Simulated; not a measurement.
Results of a calculation; reference values are marked as such.
Correlation energies from several functionals, in hartree. Species: Pb4+ [Xe] 4f14 5d10; Be3+ 1s1; Rn [Rn]; Hf65+ [He] 2s2 2p3; Be [He] 2s2. Level of theory: non-relativistic Kohn-Sham, PBE, spin-polarised, spherical densities, point nucleus (a radial shooting solver on a logarithmic mesh with Libxc functionals). Every spin shell is full or empty, so the densities are truly spherical. Functionals are evaluated on that one density, not self-consistently.

functional,Pb4+,Be3+,Rn,Hf65+,Be
PW92,-8.3682,-0.037695,-8.9914,-0.91388,-0.22437
PZ,-8.3754,-0.037855,-9.0018,-0.89812,-0.22410
PBE,-4.9276,-0.0061850,-5.3235,-0.22987,-0.085423
OP (B88),-4.2623,0,-4.5787,-0.29985,-0.099795
TPSS,-4.9253,0,-5.3212,-0.23600,-0.086894
revTPSS,-4.9620,0,-5.3668,-0.23988,-0.092460
SCAN,-4.9286,0,-5.3452,-0.24195,-0.083414
B95,-6.1382,0,-6.6063,-0.43069,-0.092817
Tao-Mo,-4.8203,0,-5.2043,-0.20409,-0.064375

Run times: 5 timed runs behind this needed 0.06 to 0.32 s of wall time each (median 0.09 s), on one thread (processor not recorded).
